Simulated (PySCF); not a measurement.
This PySCF input asks for the NMR shieldings of SMILES [SiH3]CCBCS[SiH3], C₃H₁₃BSSi₂; the geometry comes from GFN2-xTB.

```python
import basis_set_exchange as bse
import numpy as np
from pyscf import gto, dft
from pyscf.prop import nmr

atoms = """
Si   -2.886480    0.817978    0.429487
C    -2.178746   -0.678562   -0.496478
C    -0.832816   -1.182320    0.051131
B     0.317162   -0.086715   -0.105875
C     1.106480    0.011118   -1.447817
S     2.202646   -0.981928   -0.345016
Si    3.585799    0.524575    0.375094
H    -2.091425    2.023039    0.184584
H    -2.931890    0.545365    1.868706
H    -4.253740    1.057921   -0.047059
H    -2.903920   -1.496451   -0.454896
H    -2.058848   -0.428325   -1.553290
H    -0.572114   -2.102777   -0.482987
H    -0.974497   -1.464290    1.098259
H     0.428222    0.779498    0.682797
H     1.613005    0.912094   -1.777639
H     0.836255   -0.612574   -2.293112
H     4.083985    1.204191   -0.816789
H     4.598615   -0.280133    1.036923
H     2.907158    1.448976    1.271546
"""
names = dict.fromkeys(["Si", "C", "B", "S", "H"], "pcSseg-1")
basis = {el: gto.basis.parse(bse.get_basis(n, elements=[el], fmt="nwchem")) for el, n in names.items()}
mol = gto.M(atom=atoms, basis=basis, charge=0, verbose=0)
mf = dft.RKS(mol, xc="PBE0")
mf.grids.level = 2
mf.grids.alignment = dft.numint.BLKSIZE   # the property module wants whole blocks of grid points
mf.conv_tol = 1e-9
mf.kernel()

calc = nmr.RKS(mf)   # GIAO
C = mf.mo_coeff
Co = C[:, mf.mo_occ > 0]
resp = mf.gen_response(singlet=True, hermi=2)
def vind(x):   # induced exchange potential for any number of trial vectors
    d = np.einsum("pi,xij,qj->xpq", C, 2 * x.reshape(-1, C.shape[1], Co.shape[1]), Co, optimize=True)
    return np.einsum("xpq,pi,qj->xij", resp(d - d.transpose(0, 2, 1)), C, Co, optimize=True).ravel()
mo1, _ = nmr.rhf.solve_mo1(calc, with_cphf=vind)
sigma = calc.kernel(mo1)
for i, s in enumerate(sigma):   # ppm
    w = np.linalg.eigvalsh((s + s.T) / 2)
    print("%2d %-2s iso %8.1f  s11 %8.1f  s22 %8.1f  s33 %8.1f" % (i, mol.atom_pure_symbol(i), w.mean(), *w))
```

Problem. Give the expected output.

Solution. 
```
 0 Si iso    421.3  s11    385.3  s22    409.8  s33    468.8
 1 C  iso    179.0  s11    165.7  s22    178.7  s33    192.7
 2 C  iso    165.7  s11    157.1  s22    164.1  s33    176.0
 3 B  iso     95.5  s11     50.6  s22    103.1  s33    132.7
 4 C  iso    153.3  s11    130.8  s22    148.1  s33    180.9
 5 S  iso    841.8  s11    653.2  s22    796.7  s33   1075.4
 6 Si iso    386.9  s11    336.2  s22    371.5  s33    453.1
 7 H  iso     27.8  s11     23.9  s22     27.7  s33     31.8
 8 H  iso     27.9  s11     24.8  s22     26.1  s33     32.8
 9 H  iso     27.9  s11     24.4  s22     25.3  s33     33.9
10 H  iso     30.5  s11     24.7  s22     28.5  s33     38.2
11 H  iso     31.0  s11     25.9  s22     31.0  s33     36.3
12 H  iso     31.1  s11     25.2  s22     32.1  s33     35.8
13 H  iso     30.2  s11     25.6  s22     30.1  s33     34.9
14 H  iso     28.4  s11     23.5  s22     29.8  s33     31.9
15 H  iso     29.7  s11     23.9  s22     28.1  s33     37.0
16 H  iso     29.4  s11     25.0  s22     26.0  s33     37.1
17 H  iso     27.3  s11     23.1  s22     25.4  s33     33.4
18 H  iso     27.1  s11     23.0  s22     24.5  s33     33.9
19 H  iso     27.3  s11     22.5  s22     26.7  s33     32.7
```

These numbers come from an equivalent density-fitted implementation of the same equations, which agrees with the script to about 0.01 ppm for H and up to a few tenths of a ppm for heavy atoms, so last digits may differ.

Size and cost of the density-fitted run: 205 basis functions, 3 min wall time (2.3 min CPU) on 1 thread of an Intel Xeon, shared host; peak memory 0.93 GiB.
